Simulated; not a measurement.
[RuCp(C5H4F)]+ (C₁₀H₉FRu⁺), relaxed as a doublet with UKS r2SCAN-D4/def2-SVP, starting from the GFN2-xTB geometry. Force threshold 0.03 eV/Å.

In the def2 sets Ru takes a core potential; there is no spin–orbit coupling. The relaxation made no stability test and no search for a lower SCF solution.

Start:

Cartesian coordinates in Å:
```
Ru 0.0301 -0.0047 -0.0150
C -0.6305 -1.4963 -1.5280
C 0.2080 -0.5445 -2.1768
C -0.4130 0.7327 -2.0661
C -1.6438 0.5668 -1.3631
C -1.7786 -0.8093 -1.0315
H -0.4963 -2.5710 -1.5455
H 1.0887 -0.7724 -2.7645
H -0.0859 1.6390 -2.5608
H -2.4037 1.3267 -1.2302
H -2.6579 -1.2746 -0.6037
C -0.1831 0.5024 2.1487
F -1.3062 0.7338 2.8059
C 0.4544 -0.7663 2.0371
C 1.6877 -0.5470 1.3547
C 1.7885 0.8402 1.0393
C 0.6188 1.4987 1.5218
H 0.1378 -1.6745 2.5338
H 2.4757 -1.2801 1.2360
H 2.6647 1.3343 0.6392
H 0.4447 2.5661 1.5686
```

(1) Estimate the energy that the relaxation releases and the steps that it takes.

(2) Does the start keep its bonding?

(3) Predict the relaxed structure.

Answers

(1) 7.3 kcal/mol, in 9 steps; 85 s on 4 threads of Intel Xeon Platinum 8488C on a shared host. No frequencies were taken in this run, so the end may be a saddle point.

(2) By distances, no bond broke or formed. The bond that changes most is Ru1–C16, from 2.22 to 2.17 Å (atoms count from 1).

(3) 
```xyz
21

Ru   -0.189    0.030    0.088
C    -0.593   -1.506   -1.467
C     0.318   -0.521   -1.978
C    -0.345    0.752   -1.999
C    -1.653    0.565   -1.468
C    -1.806   -0.837   -1.141
H    -0.388   -2.569   -1.340
H     1.342   -0.711   -2.303
H     0.080    1.694   -2.347
H    -2.408    1.343   -1.342
H    -2.695   -1.305   -0.712
C    -0.079    0.520    2.289
F    -1.136    0.752    3.025
C     0.460   -0.783    2.041
C     1.586   -0.577    1.177
C     1.673    0.826    0.860
C     0.604    1.515    1.523
H     0.130   -1.714    2.500
H     2.267   -1.356    0.833
H     2.433    1.296    0.234
H     0.400    2.586    1.530
```
Bond lengths: 10 × C–C 1.42 to 1.45 Å; 10 × C–Ru 2.17 to 2.26 Å; 1 × C–F 1.31 Å; 9 × C–H 1.09 Å.
